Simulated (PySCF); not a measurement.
## Inner-shell spinors of the heavy atoms in `InChI=1S/CH5GeNO/c3-2-1-4/h1H,2-3H2`

Mapped SMILES: `[NH2:1][GeH2:2][CH:3]=[O:4]`. Each H is labelled by its parent atom.

Calculated values (PySCF integrals, density fitting): core levels, PBE0/pcJ-1 (dyall-v2z on Ge), no solvent, finite nuclei, structure from PBE0-D3(BJ)/def2-SVP.

Spinor energies are not binding energies: they lack relaxation and carry the functional's self-interaction error, while the splittings of deep shells compare well with spectra.

Question: List the spinor energies −ε of Ge2 between 25 eV and 9 keV with their spin–orbit splittings (two-component X2C with spin–orbit coupling (screened-nuclear two-electron part)).

Answer: 
| shell | −ε (eV) | splitting (eV) |
| --- | --- | --- |
| 2s | 1391.1 |  |
| 2p1/2 | 1235.8 | 31.76 |
| 2p3/2 | 1204.0 |  |
| 3s | 176.58 |  |
| 3p1/2 | 124.98 | 4.34 |
| 3p3/2 | 120.64 |  |
| 3d3/2 | 33.22 | 0.59 |
| 3d5/2 | 32.63 |  |

Question: What binding energies does ΔSCF with one localised hole give?

Answer: 
| atom | line | binding energy (eV) | −ε less binding energy (eV) | partner line (eV) |
| --- | --- | --- | --- | --- |
| Ge2 | 2p3/2 | 1220.97 | -16.95 | 2p1/2 1252.73 |

−ε falls short of the binding energy where the functional's self-interaction lifts the orbital by more than relaxation lowers the ion. The partner line adds the orbital splitting. Absolute values are off by a few eV, shifts between compounds are better.

Run time: the PySCF run behind this (9 atoms in its input) took 51 s of wall time on one thread of Arm Neoverse V2, with a peak memory of 1 GiB. The host was shared with other jobs.
